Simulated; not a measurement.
`N=CC[SiH2][SiH3]` + `O=CO` → `O=CO[SiH2][SiH3]` + `CC=N`  (ligand exchange at the Si–C bond)

Computed with an electronic-structure code on PBE0-D4/def2-TZVP structures; ΔE is electronic, products minus reactants. CBS: MP2 limit from def2 TZ/QZ plus the TZ coupled-cluster correction, frozen cores. This one scheme is used for every species. DFT in def2-TZVPP. B3LYP here is the variant with VWN-RPA as its local correlation; programs differ in this. One conformer a species, not always the lowest.

| level | ΔE (kJ/mol) | difference from CCSD(T)/CBS |
| --- | --- | --- |
| PBE0-D4 | -70.7 | 11.0 |
| ωB97M-V | -80.8 | 0.9 |
| PBE | -69.9 | 11.8 |
| B3LYP | -84.8 | -3.1 |
| SCS-MP2/def2-TZVPP | -84.0 | -2.3 |
| CCSD/def2-TZVPP | -82.4 | -0.7 |
| HF/def2-QZVPP | -99.6 | -17.9 |
| MP2/def2-QZVPP | -80.4 | 1.3 |
| HF/CBS(def2) | -99.8 | -18.1 |
| MP2/CBS(def2) | -80.6 | 1.1 |
| CCSD(T)/CBS | -81.7 | 0 |

Largest T1 diagnostic among the species: 0.016.

From PBE to PBE0 (25 % exact exchange), in def2-TZVPP and without D4, ΔE moves by −3.0 kJ/mol. In def2-TZVPP, CCSD(T) changes the Hartree–Fock value by +18.0 kJ/mol (the triples alone add +2.3 kJ/mol) and MP2 changes it by +19.1 kJ/mol. The D4 term adds +3.1 kJ/mol with B3LYP and +2.2 kJ/mol with PBE0; it sums over pairs of atoms, weighted by their polarisabilities, and B3LYP, whose exchange is more repulsive, gets the larger term.

CCSD(T)/CBS has its own doubt, a few kJ/mol and more with outer-core shells, so smaller differences from it don't rank the levels.

Wall times of runs on species here (5 to 14 atoms): PBE0-D4/def2-TZVPP single point (4 runs), 1.1 to 4.3 s each on 2 to 4 threads; wB97M-V/def2-TZVPP single point (4 runs), 3.6 to 16 s each on 2 to 4 threads; PBE0-D4/def2-TZVP vibrational analysis (3 runs), 29 s to 2.7 min each on 2 to 4 threads; CCSD(T)/def2-QZVPP single point, 8 min on 2 threads. They ran on AMD EPYC or Arm Neoverse V1 (where recorded). Some hosts were shared with other jobs. The program was a development build.
